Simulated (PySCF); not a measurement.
Compound: C6H4ClNO2.
InChI=1S/C6H4ClNO2/c7-5-3-1-2-4-6(5)8(9)10/h1-4H

Computed, not measured: PySCF, PBE0-D3(BJ)/def2-SVP geometry optimisation, gas phase.

Take the most abundant isotopes and a rigid rotor. 

(1) What are A, B and C (MHz)?

(2) Classify the top.

(3) Is it planar, by Δ = Ic − Ia − Ib?

(4) Give the other two planar moments, Paa and Pbb, and the rms extents of the mass along the axes.

(5) Which types of transition are allowed, and where do some lines up to J = 3 fall?

(6) Estimate the classical rotational partition function at 10 K, 100 K and 500 K.

Results:

(1) Ia = 334.28, Ib = 408.40, Ic = 719.89 u·Å²; 505379 MHz·u·Å²/I gives A = 1512, B = 1237, C = 702.0 MHz.

(2) An asymmetric top; Ray's κ = 0.322.

(3) Not planar: Δ = Ic − Ia − Ib = -22.79 u·Å². For a rigid frame Δ = −2 Σ m c², so Σ m c² = 11.39 u·Å² lies off the ab plane: 0.03 from hydrogen and 11.37 from heavier atoms. The atom farthest from that plane is 0.62 Å away.

(4) Paa = Σ m a² = (Ib + Ic − Ia)/2 = 397.01 and Pbb = Σ m b² = (Ia + Ic − Ib)/2 = 322.88 u·Å². With the mass M = 156.99 u, the rms extents √(P/M) along a, b and c are 1.59, 1.43, 0.27 Å.

(5) The dipole components are |μa| = 4.70 D, |μb| = 0.18 D, |μc| = 0.05 D. Intensities carry the squares of the components, which stand as 1.00 : 0.00 : 0.00 (a : b : c). Some lines, for components of 0.1 D or more:

```
type  branch         J(Ka,Kc)   MHz  lower level (cm⁻¹)
   a       Q  3(2,1) ← 3(2,2)  1256               0.460
   a       R  1(0,1) ← 0(0,0)  1939               0.000
   b       Q  3(3,1) ← 3(2,2)  2886               0.460
   b       Q  3(1,2) ← 3(0,3)  3055               0.346
   a       R  2(0,2) ← 1(0,1)  3536               0.065
   b       R  2(1,2) ← 1(0,1)  3618               0.065
   a       R  2(1,1) ← 1(1,0)  4414               0.092
   a       R  3(1,3) ← 2(1,2)  4840               0.185
   a       R  3(1,2) ← 2(1,1)  6273               0.239
   b       R  3(2,2) ← 2(1,1)  6642               0.239
   b       R  3(3,1) ← 2(2,0)  8362               0.278
```

(6) Point group C1, symmetry number σ = 1; q = (√π/σ)·√((kT/h)³/(ABC)), k/h = 20836.6 MHz/K: 4650 at 10 K, 147000 at 100 K, 1640000 at 500 K.

No frequency check. Zero-point vibration and centrifugal distortion are left out. Quadrupole hyperfine structure (14N, 35Cl) is left out.

Conformer computed: `[O:1]=[N+:2]([O-:3])[c:4]1[cH:5][cH:6][cH:7][cH:8][c:9]1[Cl:10]`: O1–N2–C4–C5 145°.

Run time: the PBE0-D3(BJ)/def2-SVP geometry optimisation behind this (14 atoms in its input) took 2.3 min (wall time) on one thread of Arm Neoverse V1, with a peak memory of 0.67 GiB. The host was shared with other jobs, which can slow a run.
